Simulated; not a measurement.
`CC[SiH2][SiH3]` + H–F → `CC[SiH2]F` + SiH₄  (cleavage of the Si–Si bond)

Program: an electronic-structure code. Geometries: PBE0-D4/def2-TZVP. ΔE: electronic, gas phase. CBS: MP2 limit from def2 TZ/QZ plus the TZ coupled-cluster correction, frozen cores. This one scheme is used for every species. Functionals use def2-TZVPP. HSE06 is defined as in plane-wave codes. Each species was taken in one conformer, which may not be the lowest.

(1) Is it downhill or uphill in electronic energy at CCSD(T)/CBS, and by how much? (Best estimate.)

(2) What do these levels give: PBE-D4, revPBE-D4, BLYP-D4, r2SCANh-D4, ωB97X-V, PBE, BLYP, HSE06, CCSD/def2-SVP, CCSD(T)/def2-TZVPP, MP2/def2-QZVPP, MP2/CBS(def2)? (Best estimate.)

Largest T1 diagnostic among the species: 0.011.

## Answers

(1) The calculation gave: Downhill: ΔE = -1.39 eV.

(2) The program gave: PBE-D4 -1.18, revPBE-D4 -1.15, BLYP-D4 -1.40, r2SCANh-D4 -1.41, ωB97X-V -1.44, PBE -1.25, BLYP -1.53, HSE06 -1.29, CCSD/def2-SVP -1.43, CCSD(T)/def2-TZVPP -1.41, MP2/def2-QZVPP -1.46, MP2/CBS(def2) -1.44 eV.

The D4 term adds +0.11 eV with B3LYP and +0.06 eV with PBE0; it sums over pairs of atoms, weighted by their polarisabilities, and B3LYP, whose exchange is more repulsive, gets the larger term. Leaving LDA and LC-ωPBE aside and taking each functional with its dispersion term where it has one, the values, not all of them listed here, spread over 0.39 eV, from CAM-B3LYP-D4 to revPBE-D4. LDA lies +0.03 eV from PBE without D4.

B3LYP here is the variant with VWN-RPA as its local correlation; programs differ in this.

Wall times of runs on species here (2 to 14 atoms): BLYP-D4/def2-TZVPP single point (4 runs), 0.15 to 2.4 s each on 2 to 4 threads; PBE0-D4/def2-TZVP vibrational analysis (4 runs), 1.2 s to 3.1 min each on 2 to 4 threads, plus one NVIDIA H100 GPU for one of the runs. They ran on AMD EPYC 7R13 or Arm Neoverse V1 (where recorded). Some hosts and some GPUs were shared with other jobs. The program was a development build.
